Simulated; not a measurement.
Isolated molecules relaxed with PBE0-D4/def2-TZVP; ΔE leaves out vibrations. CCSD(T)/CBS adds triple-zeta CCSD(T) − MP2 to the extrapolated MP2 energy (def2 sets, frozen cores). Functionals use def2-TZVPP. B3LYP here is the variant with VWN-RPA as its local correlation; programs differ in this. Elements past krypton have def2 core potentials. For Br, Sb, Sn outer-core shells are correlated without core-valence functions, which leaves a few kJ/mol of doubt a bond. Scalar relativity is left out up to krypton. Each species was taken in one conformer, which may not be the lowest.

Reaction (redistribution): `[F][SnH2][Br]` + `C[CH2][SbH][OH]` → `C[CH2][SnH2][F]` + `[OH][SbH][Br]`

`[F][SnH2][Br]`:

Z-matrix (Å, degrees):
```
Sn
F 1 1.914
Br 1 2.458 2 105.2
H 1 1.695 2 105.8 3 115.9
H 1 1.695 2 105.8 3 -115.9
```

`C[CH2][SbH][OH]`:

Cartesian coordinates in Å:
```
C -1.239 0.199 1.104
C -0.229 -0.558 0.260
Sb 1.460 0.649 -0.317
O 1.819 -0.427 -1.938
H -1.651 1.056 0.564
H -2.078 -0.442 1.388
H -0.798 0.578 2.031
H -0.661 -0.912 -0.678
H 0.165 -1.426 0.792
H 0.448 1.786 -1.119
H 2.764 -0.502 -2.086
```

`C[CH2][SnH2][F]`:

Cartesian coordinates in Å:
```
C -0.969 0.601 0.960
C 0.067 0.830 -0.132
Sn 0.808 -1.002 -0.943
F 1.428 -1.957 0.621
H -1.853 0.085 0.577
H -1.305 1.551 1.387
H -0.563 -0.002 1.774
H -0.342 1.421 -0.956
H 0.934 1.374 0.251
H -0.394 -2.023 -1.600
H 2.189 -0.879 -1.939
```

`[OH][SbH][Br]`:

```xyz
5

O    -0.098   -0.519    1.178
Sb   -0.720    0.337   -0.468
Br    1.226   -0.201   -1.974
H    -0.365   -1.441    1.220
H    -0.043    1.823    0.044
```

| level | ΔE (kJ/mol) |
| --- | --- |
| PBE0-D4 | 2.1 |
| PBE | -3.1 |
| B3LYP | -1.6 |
| CCSD/CBS(def2) | 6.5 |

(1) What does CCSD(T)/CBS give? (An estimate is asked.)

Largest T1 diagnostic among the species: 0.013.

## Answers

(1) Computed: +5.9 kJ/mol. The listed levels differ from it by -3.8, -9.0, -7.5, 0.6 kJ/mol.

In def2-TZVPP, CCSD(T) changes the Hartree–Fock value by −3.3 kJ/mol (the triples alone add −0.5 kJ/mol) and MP2 changes it by −3.7 kJ/mol. From PBE to PBE0 (25 % exact exchange), in def2-TZVPP and without D4, ΔE moves by +4.9 kJ/mol.

CCSD(T)/CBS has its own doubt, a few kJ/mol and more with outer-core shells, so smaller differences from it don't rank the levels.

Wall times of runs on species here (5 to 11 atoms): PBE0-D4/def2-TZVPP single point (4 runs), 2.3 to 2.9 s each on 2 to 4 threads; PBE0-D4/def2-TZVP relaxation (4 runs), 19 to 37 s each on 2 to 4 threads; PBE0-D4/def2-TZVP vibrational analysis (3 runs), 42 s to 2.3 min each on 2 to 4 threads; CCSD(T)/def2-TZVPP single point (4 runs), 3.6 s to 3.5 min each on 2 to 4 threads, plus one NVIDIA H100 GPU for one of the runs. They ran on various AMD EPYC and Arm Neoverse processors. The hosts and some GPUs were shared, so the times are rough. The program was a development build.
